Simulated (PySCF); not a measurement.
Fe (SMILES [Fe]), quintet.

Input for PySCF:
```python
from pyscf import gto, scf

mol = gto.M(
    atom='''
Fe    0.00000000    0.00000000    0.00000000
''',
    basis='aug-cc-pvdz',
    spin=4,
    verbose=4,
)

mf = scf.UHF(mol)
mf = mf.density_fit(auxbasis='def2-universal-jkfit')
mf.kernel()
```

What does this run give for the <S^2>, number of basis functions, total energy?


<S^2>: 6.014
number of basis functions: 59
total energy: -34349.7502 eV

The SCF converged on an excited quintet with the configuration 3d7 4s1, not on the 3d6 4s2 ground state of the iron atom, so this total energy lies above the ground state's at the same level.
